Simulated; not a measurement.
C₂H₃F₂Ga, SMILES `C=[CH][Ga]([F])[F]` at its PBE0-D4/def2-TZVP geometry, where that method's forces vanish. Total charge 0; spin multiplicity 1.

```xyz
8

C     0.2485   -0.7072    1.2153
C    -0.6102   -0.1778    0.3480
Ga    0.0273    0.7072   -1.2321
F    -0.9541    1.4478   -2.4687
F     1.7336    0.8505   -1.5801
H     1.3234   -0.6613    1.0689
H    -0.0904   -1.2131    2.1160
H    -1.6781   -0.2461    0.5328
```

**Question.** What forces (eV/Å) does r2SCAN-D4/def2-TZVPP give on these atoms in the Gaussian-basis code of the program? (An estimate is asked.)

**Answer.** The program gave:
```
C1   0.127 -0.070  0.114
C2  -0.106  0.079 -0.131
Ga3 -0.023 -0.024  0.043
F4   0.007  0.006 -0.010
F5   0.000  0.002 -0.003
H6  -0.012  0.001  0.000
H7   0.004  0.004 -0.007
H8   0.002  0.003 -0.006
```

Wall times of runs on this molecule (8 atoms): PBE0-D4/def2-TZVPP single point, 1.3 s; PBE0-D4/def2-TZVP vibrational analysis, 58 s. They ran on 4 threads of Intel Xeon 6975P-C. The hosts were shared with other jobs. The program was a development build.
